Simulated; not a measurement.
Reaction (silylene loss): `C=C(S)[SiH2][SiH3]` → `C=C([SiH3])S` + `[SiH2]`

Computed with an electronic-structure code on PBE0-D4/def2-TZVP structures; ΔE is electronic, products minus reactants. CBS: MP2 limit from def2 TZ/QZ plus the TZ coupled-cluster correction, frozen cores. This one scheme is used for every species. DFT in def2-TZVPP. B3LYP here is the variant with VWN-RPA as its local correlation; programs differ in this. One conformer a species, not always the lowest.

| level | ΔE (kcal/mol) | difference from CCSD(T)/CBS |
| --- | --- | --- |
| PBE-D4 | 61.0 | 3.8 |
| r2SCAN-D4 | 63.0 | 5.8 |
| PBE0-D4 | 62.2 | 5.0 |
| B3LYP-D4 | 56.6 | -0.6 |
| ωB97X-V | 59.8 | 2.6 |
| ωB97M-V | 55.2 | -2.0 |
| B2PLYP | 55.3 | -1.9 |
| PBE | 58.6 | 1.4 |
| r2SCAN | 62.3 | 5.1 |
| PBE0 | 60.0 | 2.8 |
| B3LYP | 52.8 | -4.4 |
| HF/def2-TZVPP | 49.9 | -7.3 |
| MP2/def2-TZVPP | 59.2 | 2.0 |
| SCS-MP2/def2-TZVPP | 55.9 | -1.3 |
| CCSD/def2-TZVPP | 54.1 | -3.1 |
| CCSD(T)/def2-TZVPP | 55.5 | -1.7 |
| HF/def2-QZVPP | 50.0 | -7.2 |
| MP2/def2-QZVPP | 60.2 | 3.0 |
| SCS-MP2/def2-QZVPP | 56.9 | -0.3 |
| HF/CBS(def2) | 50.0 | -7.2 |
| MP2/CBS(def2) | 60.9 | 3.7 |
| CCSD/CBS(def2) | 55.7 | -1.5 |
| CCSD(T)/CBS | 57.2 | 0 |

Largest T1 diagnostic among the species: 0.014.

The D4 term adds +3.7 kcal/mol with B3LYP and +2.1 kcal/mol with PBE0; it sums over pairs of atoms, weighted by their polarisabilities, and B3LYP, whose exchange is more repulsive, gets the larger term. From PBE to PBE0 (25 % exact exchange), in def2-TZVPP and without D4, ΔE moves by +1.4 kcal/mol.

CCSD(T)/CBS has its own doubt, a few kJ/mol and more with outer-core shells, so smaller differences from it don't rank the levels.

Wall times of runs on species here (3 to 13 atoms): CCSD(T)/def2-QZVPP single point, 2.1 s on 2 threads; r2SCAN-D4/def2-TZVPP single point (3 runs), 0.55 to 7.5 s each on 2 to 4 threads; wB97M-V/def2-TZVPP single point (3 runs), 0.85 to 18 s each on 2 to 4 threads; CCSD(T)/def2-TZVPP single point (3 runs), 0.35 s to 4.7 min each on 2 to 4 threads. They ran on Arm Neoverse V1 or Arm Neoverse V2 (where recorded). Some hosts were shared, and the program was a development build.
